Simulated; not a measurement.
`C=CCN` and `C=C[CH2][InH2]` differ in one atom or group.

PBE0-D4/def2-TZVP geometries, multiplicity 1. Each molecule was computed in one conformer, which needn't be the lowest.

Elements past krypton have def2 core potentials.

```csv
property,`C=CCN`
size of the dipole moment (B3LYP/def2-TZVPP) / D,1.40
LUMO energy (B3LYP/def2-TZVPP) / eV,-0.02
zero-point energy (PBE0-D4/def2-TZVP) / kJ/mol,256.6
"ideal-gas entropy at 298 K and 1 bar (rigid rotor, harmonic PBE0-D4/def2-TZVP) / J/(mol·K)",297
HOMO energy (PBE0/def2-TZVPP) / eV,-6.87
HOMO energy (PBE/def2-TZVPP) / eV,-5.38
```

Problem. What does the change do to each property? (An estimate is asked.)

Solution. The calculation gave: 
| property | `C=C[CH2][InH2]` | shift |
| --- | --- | --- |
| size of the dipole moment (B3LYP/def2-TZVPP) / D | 0.70 | -0.70 |
| LUMO energy (B3LYP/def2-TZVPP) / eV | -1.28 | -1.26 |
| zero-point energy (PBE0-D4/def2-TZVP) / kJ/mol | 213.8 | -42.8 |
| ideal-gas entropy at 298 K and 1 bar (rigid rotor, harmonic PBE0-D4/def2-TZVP) / J/(mol·K) | 335 | 38 |
| HOMO energy (PBE0/def2-TZVPP) / eV | -6.39 | 0.48 |
| HOMO energy (PBE/def2-TZVPP) / eV | -5.45 | -0.07 |

With PBE0 the HOMO rises by 0.48 eV and the LUMO falls by 1.28 eV, so the gap narrows by about 1.76 eV. PBE moves the HOMO by -0.07 eV and ωB97M-V by 0.84 eV. Dipoles are sizes alone; their direction can turn.

B3LYP here is the variant with VWN-RPA as its local correlation; programs differ in this.

Positive LUMOs are unbound, so they and the gaps depend on the basis.

Wall-clock times of runs on species here (11 atoms): PBE0-D4/def2-TZVPP single point (2 runs), 1.9 to 2.7 s each; B97M-V/def2-TZVPP single point (2 runs), 6 to 9 s each; wB97M-V/def2-TZVPP single point (2 runs), 7 to 11 s each; PBE0-D4/def2-TZVP relaxation (2 runs), 14 s to 1.8 min each; PBE0-D4/def2-TZVP vibrational analysis (2 runs), 86 s to 2.4 min each. They ran on 2 to 4 threads of Arm Neoverse V1 (where recorded). Some hosts were shared, and the program was a development build.
